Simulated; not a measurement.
Reactions of CH6N2O2W, SMILES `C[O][W](=[NH])(=[NH])[OH]`.

Gas-phase electronic energies from the program, PBE0-D4/def2-TZVP geometries. CCSD(T)/CBS is the MP2 limit (def2-TZVPP, def2-QZVPP) plus CCSD(T) − MP2 in def2-TZVPP, frozen cores. This one scheme is used for every species. DFT in def2-TZVPP. Triplets are unrestricted, without spin–orbit coupling. def2 core potentials past Kr. For Br, Sn, W outer-core shells are correlated without core-valence functions, which leaves a few kJ/mol of doubt a bond. Scalar relativity is left out up to krypton. Each species was taken in one conformer, which may not be the lowest.

```tsv
reaction	CCSD(T)/CBS(def2) (kJ/mol)
`C[O][W](=[NH])(=[NH])[OH]` + H₂O → `[NH]=[W](=[NH])([OH])[OH]` + CH₃OH	11
`C[O][W](=[NH])(=[NH])[OH]` + `CB(S)Br` → `CSB(C)Br` + `[NH]=[W](=[NH])([OH])[OH]`	-50
`C[O][W](=[NH])(=[NH])[OH]` + CH₃OH → `C[O][W](=[NH])(=[NH])[O]C` + H₂O	-11
`C[O][W](=[NH])(=[NH])[OH]` + NH₃ → `[NH]=[W](=[NH])([NH2])[OH]` + CH₃OH	?
`C[O][W](=[NH])(=[NH])[OH]` + HCl → `C[O][W](=[NH])(=[NH])[Cl]` + H₂O	?
`C[O][W](=[NH])(=[NH])[OH]` + CH₄ → `[CH3][W](=[NH])(=[NH])[OH]` + CH₃OH	109
`C[O][W](=[NH])(=[NH])[OH]` + `[SH][SnH]([Cl])[Cl]` → `C[S][SnH]([Cl])[Cl]` + `[NH]=[W](=[NH])([OH])[OH]`	-44
`C[O][W](=[NH])(=[NH])[OH]` + HCl → `[NH]=[W](=[NH])([OH])[Cl]` + CH₃OH	-31
`C[O][W](=[NH])(=[NH])[OH]` → `[CH2]` (triplet) + `[NH]=[W](=[NH])([OH])[OH]`	?
`C[O][W](=[NH])(=[NH])[OH]` + H–F → `[NH]=[W](=[NH])([OH])[F]` + CH₃OH	-15
```

Q: Fill in the missing values. (Estimate.)

A: the program gave: `C[O][W](=[NH])(=[NH])[OH]` + NH₃ → `[NH]=[W](=[NH])([NH2])[OH]` + CH₃OH: +32.6 kJ/mol; `C[O][W](=[NH])(=[NH])[OH]` + HCl → `C[O][W](=[NH])(=[NH])[Cl]` + H₂O: -45.1 kJ/mol; `C[O][W](=[NH])(=[NH])[OH]` → `[CH2]` (triplet) + `[NH]=[W](=[NH])([OH])[OH]`: +386.0 kJ/mol.

Largest T1 diagnostic: 0.020, for `[NH]=[W](=[NH])([OH])[OH]`.

Wall-clock times of runs on species here (2 to 15 atoms): PBE0-D4/def2-TZVPP single point (19 runs), 0.15 to 12 s each on 2 to 4 threads, plus one NVIDIA H100 GPU for 2 of the runs; PBE0-D4/def2-TZVP vibrational analysis (16 runs), 0.8 s to 4 min each on 2 to 4 threads, plus one NVIDIA H100 GPU for 3 of the runs. They ran on various AMD EPYC, Arm Neoverse and Intel Xeon processors (where recorded). Some hosts and some GPUs were shared with other jobs. The program was a development build.
